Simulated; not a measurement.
Results of a calculation; reference values are marked as such.
Lv, configuration [Rn] 5f14 6d10 7s2 7p4 (a chosen configuration; the ground configuration is not known).

Level of theory: scalar-relativistic Kohn-Sham, BLYP, spin-polarised, spherical densities, point nucleus; open shells are filled with parallel spins first (spin-orbit coupling, left out, can overturn this in heavy ions) (a radial shooting solver on a logarithmic mesh with Libxc functionals).

Energy parts (eV):
total: -1412517.23
kinetic: 1997373.49
electron-nucleus: -3882977.14
Hartree: 493138.30
exchange-correlation: -20051.88

Orbitals (lengths in bohr, moments of r in powers of bohr; <r^-3> diverges for s and p1/2):
\begin{tabular}{lrrrr}
orbital & occ. & eigenvalue (eV) & <r^-3> & <r^4> \\ \hline
1s up & 1 & -214661.1 & - & 4.719e-08 \\
1s down & 1 & -214661.1 & - & 4.719e-08 \\
2s up & 1 & -44573.12 & - & 5.590e-06 \\
2s down & 1 & -44573.11 & - & 5.590e-06 \\
2p up & 3 & -32104.28 & 138900 & 7.704e-06 \\
2p down & 3 & -32104.27 & 138900 & 7.704e-06 \\
3s up & 1 & -12045.24 & - & 0.0002029 \\
3s down & 1 & -12045.23 & - & 0.0002029 \\
3p up & 3 & -8746.672 & 37180 & 0.0003328 \\
3p down & 3 & -8746.661 & 37180 & 0.0003328 \\
3d up & 5 & -6982.180 & 3061 & 0.0002728 \\
3d down & 5 & -6982.171 & 3061 & 0.0002728 \\
4s up & 1 & -3511.345 & - & 0.003782 \\
4s down & 1 & -3511.331 & - & 0.003782 \\
4p up & 3 & -2450.444 & 10970 & 0.006672 \\
4p down & 3 & -2450.429 & 10970 & 0.006672 \\
4d up & 5 & -1780.471 & 855.4 & 0.008150 \\
4d down & 5 & -1780.455 & 855.4 & 0.008150 \\
4f up & 7 & -1177.534 & 200.7 & 0.007234 \\
4f down & 7 & -1177.519 & 200.7 & 0.007234 \\
5s up & 1 & -951.9321 & - & 0.05316 \\
5s down & 1 & -951.9043 & - & 0.05316 \\
5p up & 3 & -596.6878 & 3224 & 0.1039 \\
5p down & 3 & -596.6626 & 3224 & 0.1039 \\
5d up & 5 & -349.1082 & 225.1 & 0.1737 \\
5d down & 5 & -349.0771 & 225.1 & 0.1737 \\
6s up & 1 & -194.2013 & - & 0.8330 \\
6s down & 1 & -194.1308 & - & 0.8330 \\
5f up & 7 & -125.1571 & 40.55 & 0.3612 \\
5f down & 7 & -125.1147 & 40.56 & 0.3610 \\
6p up & 3 & -93.9271 & 712.1 & 2.164 \\
6p down & 3 & -93.8629 & 712.2 & 2.157 \\
6d up & 5 & -26.0818 & 33.20 & 8.182 \\
6d down & 5 & -25.8760 & 33.52 & 7.947 \\
7s up & 1 & -22.0723 & - & 26.64 \\
7s down & 1 & -21.4775 & - & 25.99 \\
7p up & 3 & -5.3943 & 64.96 & 185.0 \\
7p down & 1 & -4.5678 & 63.44 & 214.0 \\
\end{tabular}

The highest occupied level is 7p down at -4.568 eV. The density falls to 0.001 e/bohr^3 at r = 4.92 bohr.

Run time: the run behind this needed 0.42 s of wall time on one thread (processor not recorded).
